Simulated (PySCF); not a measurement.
**[Pb(CCH)2]2+ at several levels of theory**

Computed with PySCF 2.14.0 (density fitting, no spin-orbit coupling) at the geometry relaxed with B3LYP:

```xyz
7
[Pb(CCH)2]2+ (singlet)
Pb    0.0000    0.0000    0.9311
C     1.9914    0.0000    0.9319
C     3.2156    0.0000    0.9363
H     4.3081    0.0000    0.9407
C    -1.9914    0.0000    0.9319
C    -3.2156    0.0000    0.9363
H    -4.3081    0.0000    0.9407
```

```csv
level,basis,state,HOMO (eV),gap (eV),charge on Pb1 (e),dipole about the centre of mass (D),largest force component (eV/Å)
B3LYP,"Pb def2-SVP with ECP60, C def2-SVP, H def2-SVP",singlet,-18.86,4.71,1.14,0.03,0.02
BP86,the same,singlet,-18.11,3.35,1.10,0.03,1.02
r2SCAN,the same,singlet,-18.24,3.73,1.20,0.03,0.38
TPSSh,the same,singlet,-18.43,4.22,1.21,0.03,0.28
B3LYP,"Pb def2-TZVP with ECP60, C def2-TZVP, H def2-TZVP",singlet,-18.78,4.67,2.11,0.02,0.79
B3LYP,"Pb x2c-SVPall, C x2c-SVPall, H x2c-SVPall",singlet,-18.85,4.70,1.26,0.03,0.33
```

Charges are Mulliken's, which hang on the basis. The relaxation used the grid (50, 194), these runs (75, 302) or, all-electron (x2c bases, spin-free X2C Hamiltonian), (99, 590).

Q: What does HF with Pb def2-SVP with ECP60, C def2-SVP, H def2-SVP give here?

A: state singlet, HOMO (eV) -21.51, gap (eV) 10.72, charge on Pb1 (e) 1.51, dipole about the centre of mass (D) 0.03, largest force component (eV/Å) 2.21. Time: 2.2 s on 2 threads of Arm Neoverse N1, with other jobs on the host, from an already converged density.

In the first row's basis the gap widens with exact exchange: 3.4 to 3.7 eV for BP86, r2SCAN (none); 4.2 to 4.7 eV for TPSSh, B3LYP (a fixed share); 10.7 eV for Hartree–Fock (rising or full at long range).
